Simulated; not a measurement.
Ideal-gas functions of C2Cl2N2O2Si (`O=C=N[Si](Cl)(Cl)N=C=O`) at 500 K and 1 bar, from a frequency run at PBE0-D4/def2-TZVP.

Molar mass 183.03 g/mol, point group C2v (symmetry number 2), electronic degeneracy 1, moments of inertia 414.379, 831.7, 859.924 u Å². Harmonic wavenumbers (cm⁻¹, unscaled): 23, 29, 35, 61, 173, 204, 266, 269, 293, 447, 623, 634, 638, 638, 640, 706, 737, 1528, 1530, 2404, 2434.

Use S(trans) = R[1.5 ln M + 2.5 ln T − 1.1517]; rotational temperatures θ = 24.2544 K / I; S(rot) = R[ln(√π/σ · √(T³/θAθBθC)) + 1.5]; for each mode x = 1.438777 ν̃/T, S = R[x/(eˣ − 1) − ln(1 − e⁻ˣ)] and H = RT x/(eˣ − 1); 1 cm⁻¹ = 0.0119627 kJ/mol; R = 8.31446 J/(mol·K).

Question: By hand: the entropy, in J/(mol·K).

Answer: Translation 184.6. Rotation: θ = 0.0585, 0.0292, 0.0282 K, giving 130.3. Vibration, mode by mode: 30.89, 28.97, 27.40, 22.79, 14.20, 12.86, 10.74, 10.65, 9.98, 6.77, 4.49, 4.38, 4.34, 4.34, 4.32, 3.72, 3.47, 0.56, 0.56, 0.07, 0.06, in all 205.5. Electronic 0.0. Sum 520.4 J/(mol·K).

Question: By hand: H − E and G − E in kJ/mol, counted from the electronic energy.

Answer: Zero-point energy ½ × 14312 × 0.0119627 = 85.6; thermal vibration 42.5; translation, rotation and pV give 4 RT = 16.6. H − E = 144.7 kJ/mol, and G − E = 144.7 − 500 × 520.4/1000 = -115.5 kJ/mol.

Vibration gives 39 % of the entropy, 110.1 J/(mol·K) of it from the modes under 150 cm⁻¹: soft modes count most, and the harmonic formula is weakest for them. The sum counts one conformer and one mirror image; others add a mixing term.

Wall-clock times of runs on this molecule (9 atoms): PBE0-D4/def2-TZVP relaxation, 2.5 min; PBE0-D4/def2-TZVP vibrational analysis, 5.6 min. They ran on 4 threads of Arm Neoverse V2. The hosts were shared, and the program was a development build.
